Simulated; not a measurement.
## Ge29H30(F)6 nanodot, groups spread as far apart as possible (charge 0, multiplicity 1)

The numbers are results of PBE-D3(BJ)/def2-SVP, not measurements.

```json
{
  "HOMO": "-6.21 eV",
  "dipole_moment": "2.71 D",
  "LUMO": "-2.97 eV",
  "HOMO–LUMO gap": "3.24 eV",
  "vertical ionisation energy (Delta-SCF)": "7.49 eV",
  "vertical electron affinity (Delta-SCF)": "1.68 eV",
  "total_energy": "-60833.5991 Ha"
}
```

Bond lengths (Å): Ge1–Ge2 2.469, Ge1–Ge3 2.469, Ge1–Ge4 2.466, Ge1–Ge5 2.466, Ge2–Ge6 2.466, Ge2–Ge8 2.465, Ge2–Ge11 2.459, Ge3–Ge7 2.465, Ge3–Ge9 2.466, Ge3–Ge12 2.459, Ge4–Ge10 2.459, Ge4–Ge14 2.465, Ge4–Ge15 2.461, Ge5–Ge13 2.459, Ge5–Ge16 2.461, Ge5–Ge17 2.465, Ge6–Ge18 2.463, Ge6–Ge20 2.459, Ge6–F60 1.782, Ge7–Ge18 2.462, Ge7–Ge21 2.458, Ge7–F64 1.783, Ge8–Ge19 2.462, Ge8–Ge22 2.458, Ge8–F65 1.783, Ge9–Ge19 2.463, Ge9–Ge23 2.459, Ge9–F62 1.782, Ge10–Ge20 2.455, Ge10–Ge21 2.456, Ge10–H30 1.559, Ge11–Ge24 2.457, Ge11–Ge25 2.453, Ge11–H31 1.558, Ge12–Ge26 2.453, Ge12–Ge27 2.457, Ge12–H32 1.558, Ge13–Ge22 2.456, Ge13–Ge23 2.455, Ge13–H33 1.559, Ge14–Ge24 2.458, Ge14–Ge28 2.458, Ge14–F63 1.786, Ge15–Ge26 2.454, Ge15–Ge29 2.456, Ge15–H34 1.560, Ge16–Ge25 2.454, Ge16–Ge28 2.456, Ge16–H35 1.560, Ge17–Ge27 2.458, Ge17–Ge29 2.458, Ge17–F61 1.786, Ge18–H36 1.557, Ge18–H37 1.549, Ge19–H38 1.549, Ge19–H39 1.557, Ge20–H40 1.558, Ge20–H41 1.550, Ge21–H42 1.558, Ge21–H43 1.550, Ge22–H44 1.558, Ge22–H45 1.550, Ge23–H46 1.558, Ge23–H47 1.550, Ge24–H48 1.551, Ge24–H49 1.558, Ge25–H50 1.552, Ge25–H51 1.559, Ge26–H52 1.552, Ge26–H53 1.559, Ge27–H54 1.551, Ge27–H55 1.558, Ge28–H56 1.558, Ge28–H57 1.551, Ge29–H58 1.551, Ge29–H59 1.558. Angles (°): Ge2–Ge1–Ge3 110.8, Ge2–Ge1–Ge4 109.4, Ge2–Ge1–Ge5 108.8, Ge3–Ge1–Ge4 108.8, Ge3–Ge1–Ge5 109.4, Ge4–Ge1–Ge5 109.5, Ge1–Ge2–Ge6 107.3, Ge1–Ge2–Ge8 107.2, Ge1–Ge2–Ge11 110.1, Ge6–Ge2–Ge8 111.2, Ge6–Ge2–Ge11 110.6, Ge8–Ge2–Ge11 110.3, Ge1–Ge3–Ge7 107.2, Ge1–Ge3–Ge9 107.3, Ge1–Ge3–Ge12 110.1, Ge7–Ge3–Ge9 111.2, Ge7–Ge3–Ge12 110.3, Ge9–Ge3–Ge12 110.6, Ge1–Ge4–Ge10 109.8, Ge1–Ge4–Ge14 107.0, Ge1–Ge4–Ge15 109.7, Ge10–Ge4–Ge14 110.0, Ge10–Ge4–Ge15 109.7, Ge14–Ge4–Ge15 110.5, Ge1–Ge5–Ge13 109.8, Ge1–Ge5–Ge16 109.7, Ge1–Ge5–Ge17 107.0, Ge13–Ge5–Ge16 109.7, Ge13–Ge5–Ge17 110.0, Ge16–Ge5–Ge17 110.5, Ge2–Ge6–Ge18 113.8, Ge2–Ge6–Ge20 113.4, Ge2–Ge6–F60 107.3, Ge18–Ge6–Ge20 105.8, Ge18–Ge6–F60 108.4, Ge20–Ge6–F60 107.9, Ge3–Ge7–Ge18 113.8, Ge3–Ge7–Ge21 113.6, Ge3–Ge7–F64 107.0, Ge18–Ge7–Ge21 105.9, Ge18–Ge7–F64 108.5, Ge21–Ge7–F64 107.9, Ge2–Ge8–Ge19 113.8, Ge2–Ge8–Ge22 113.6, Ge2–Ge8–F65 107.0, Ge19–Ge8–Ge22 105.8, Ge19–Ge8–F65 108.5, Ge22–Ge8–F65 107.9, Ge3–Ge9–Ge19 113.8, Ge3–Ge9–Ge23 113.4, Ge3–Ge9–F62 107.3, Ge19–Ge9–Ge23 105.8, Ge19–Ge9–F62 108.4, Ge23–Ge9–F62 107.9, Ge4–Ge10–Ge20 112.7, Ge4–Ge10–Ge21 111.9, Ge4–Ge10–H30 108.9, Ge20–Ge10–Ge21 104.5, Ge20–Ge10–H30 109.5, Ge21–Ge10–H30 109.3, Ge2–Ge11–Ge24 112.0, Ge2–Ge11–Ge25 112.2, Ge2–Ge11–H31 108.2, Ge24–Ge11–Ge25 104.0, Ge24–Ge11–H31 109.9, Ge25–Ge11–H31 110.4, Ge3–Ge12–Ge26 112.2, Ge3–Ge12–Ge27 112.0, Ge3–Ge12–H32 108.2, Ge26–Ge12–Ge27 104.1, Ge26–Ge12–H32 110.4, Ge27–Ge12–H32 109.9, Ge5–Ge13–Ge22 111.9, Ge5–Ge13–Ge23 112.7, Ge5–Ge13–H33 108.9, Ge22–Ge13–Ge23 104.5, Ge22–Ge13–H33 109.3, Ge23–Ge13–H33 109.5, Ge4–Ge14–Ge24 114.1, Ge4–Ge14–Ge28 114.0, Ge4–Ge14–F63 105.7, Ge24–Ge14–Ge28 105.6, Ge24–Ge14–F63 108.6, Ge28–Ge14–F63 108.6, Ge4–Ge15–Ge26 112.5, Ge4–Ge15–Ge29 112.4, Ge4–Ge15–H34 108.2, Ge26–Ge15–Ge29 104.1, Ge26–Ge15–H34 109.9, Ge29–Ge15–H34 109.7, Ge5–Ge16–Ge25 112.5, Ge5–Ge16–Ge28 112.4, Ge5–Ge16–H35 108.2, Ge25–Ge16–Ge28 104.1, Ge25–Ge16–H35 109.9, Ge28–Ge16–H35 109.7, Ge5–Ge17–Ge27 114.1, Ge5–Ge17–Ge29 114.0, Ge5–Ge17–F61 105.7, Ge27–Ge17–Ge29 105.6, Ge27–Ge17–F61 108.6, Ge29–Ge17–F61 108.6, Ge6–Ge18–Ge7 105.6, Ge6–Ge18–H36 107.9, Ge6–Ge18–H37 113.0, Ge7–Ge18–H36 107.8, Ge7–Ge18–H37 113.0, H36–Ge18–H37 109.2, Ge8–Ge19–Ge9 105.6, Ge8–Ge19–H38 113.0, Ge8–Ge19–H39 107.8, Ge9–Ge19–H38 113.0, Ge9–Ge19–H39 107.9, H38–Ge19–H39 109.2, Ge6–Ge20–Ge10 107.6, Ge6–Ge20–H40 107.8, Ge6–Ge20–H41 112.1, Ge10–Ge20–H40 107.8, Ge10–Ge20–H41 112.5, H40–Ge20–H41 108.8, Ge7–Ge21–Ge10 107.5, Ge7–Ge21–H42 107.8, Ge7–Ge21–H43 112.1, Ge10–Ge21–H42 108.0, Ge10–Ge21–H43 112.5, H42–Ge21–H43 108.8, Ge8–Ge22–Ge13 107.5, Ge8–Ge22–H44 107.8, Ge8–Ge22–H45 112.1, Ge13–Ge22–H44 108.0, Ge13–Ge22–H45 112.5, H44–Ge22–H45 108.8, Ge9–Ge23–Ge13 107.6, Ge9–Ge23–H46 107.8, Ge9–Ge23–H47 112.1, Ge13–Ge23–H46 107.8, Ge13–Ge23–H47 112.5, H46–Ge23–H47 108.8, Ge11–Ge24–Ge14 107.1, Ge11–Ge24–H48 112.9, Ge11–Ge24–H49 107.7, Ge14–Ge24–H48 112.6, Ge14–Ge24–H49 107.5, H48–Ge24–H49 108.7, Ge11–Ge25–Ge16 109.6, Ge11–Ge25–H50 112.1, Ge11–Ge25–H51 107.3, Ge16–Ge25–H50 112.1, Ge16–Ge25–H51 107.3, H50–Ge25–H51 108.3, Ge12–Ge26–Ge15 109.6, Ge12–Ge26–H52 112.1, Ge12–Ge26–H53 107.3, Ge15–Ge26–H52 112.1, Ge15–Ge26–H53 107.3, H52–Ge26–H53 108.3, Ge12–Ge27–Ge17 107.1, Ge12–Ge27–H54 112.9, Ge12–Ge27–H55 107.7, Ge17–Ge27–H54 112.6, Ge17–Ge27–H55 107.5, H54–Ge27–H55 108.7, Ge14–Ge28–Ge16 106.9, Ge14–Ge28–H56 107.6, Ge14–Ge28–H57 112.7, Ge16–Ge28–H56 107.7, Ge16–Ge28–H57 112.9, H56–Ge28–H57 108.7, Ge15–Ge29–Ge17 106.9, Ge15–Ge29–H58 112.9, Ge15–Ge29–H59 107.7, Ge17–Ge29–H58 112.7, Ge17–Ge29–H59 107.6, H58–Ge29–H59 108.7.
Charge 0, spin multiplicity 1.
